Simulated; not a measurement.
Reactions of `S[SiH2]CCl`.

Gas-phase electronic energies from the program, PBE0-D4/def2-TZVP geometries. CCSD(T)/CBS adds triple-zeta CCSD(T) − MP2 to the extrapolated MP2 energy (def2 sets, frozen cores). This one scheme is used for every species. For Ge outer-core shells are correlated without core-valence functions, which leaves a few kJ/mol of doubt a bond. Scalar relativity is left out up to krypton. One conformer a species, not always the lowest.

Problem. Order these by ΔE at CCSD(T)/CBS, lowest first. (Estimate.)
A. `S[SiH2]CCl` + `N[SiH](F)Cl` → `ClC[SiH2]Cl` + `N[SiH](F)S`
B. `S[SiH2]CCl` + H₂O → `OC[SiH2]S` + HCl
C. `S[SiH2]CCl` + `CCF` → `FCCCCl` + `[SiH3]S`
D. `S[SiH2]CCl` + NH₃ → `N[SiH2]S` + `CCl`
E. `S[SiH2]CCl` + `NC=O` → `NC(=O)[SiH2]CCl` + H₂S
F. `S[SiH2]CCl` + `[SiH3][SiH]1[CH2][GeH2]1` → `[SiH3][SiH2]CCl` + `S[SiH]1[CH2][GeH2]1`
G. `S[SiH2]CCl` + CH₃SH → `CS[SiH2]S` + `CCl`

Solution. G (-0.74 eV), D (-0.58 eV), A (+0.01 eV), F (+0.18 eV), C (+0.30 eV), B (+0.44 eV), E (+0.77 eV).

Largest T1 diagnostic: 0.016, for `NC=O`.

Wall times of runs on species here: PBE0-D4/def2-TZVP vibrational analysis (16 runs), 0.8 s to 4 min each. They ran on 2 to 4 threads of various AMD EPYC, Arm Neoverse and Intel Xeon processors (where recorded). Some shared hosts; development build.
